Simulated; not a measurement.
CH₂GeO₂, SMILES `O=[C]1[O][GeH2]1`, relaxed with RKS PBE0-D4/def2-TZVP from a PBE-D4/def2-SVP geometry. The force threshold is 0.005 eV/Å; the program also tests the step.

Charge 0, multiplicity 1.

Start:

```xyz
6

O    -2.153    0.931   -0.265
C    -1.181    0.247   -0.222
O    -0.721   -0.912   -0.446
Ge    0.845    0.279    0.292
H     1.313   -0.614    1.490
H     1.896    0.070   -0.850
```

| step | energy (eV) | largest force (eV/Å) | largest move (Å) |
| --- | --- | --- | --- |
| 1 | -61670.3017 | 1.187 | 0.000 |
| 2 | -61670.3445 | 0.381 | 0.035 |
| 3 | -61670.3534 | 0.311 | 0.018 |
| 4 | -61670.3580 | 0.397 | 0.019 |
| 5 | -61670.3657 | 0.431 | 0.041 |
| 6 | -61670.3721 | 0.326 | 0.031 |
| 7 | -61670.3765 | 0.023 | 0.014 |
| 8 (rejected) | -61670.3765 | 0.022 | 0.004 |
| 9 | -61670.3765 | 0.005 | 0.002 |

End:

```xyz
6

O    -2.113    0.915   -0.259
C    -1.122    0.282   -0.197
O    -0.711   -0.910   -0.443
Ge    0.800    0.153    0.244
H     1.278   -0.567    1.513
H     1.868    0.127   -0.859
```

It took 68 s on 2 threads of an Intel Xeon on a shared host, with 0.34 GiB of host memory at the peak.
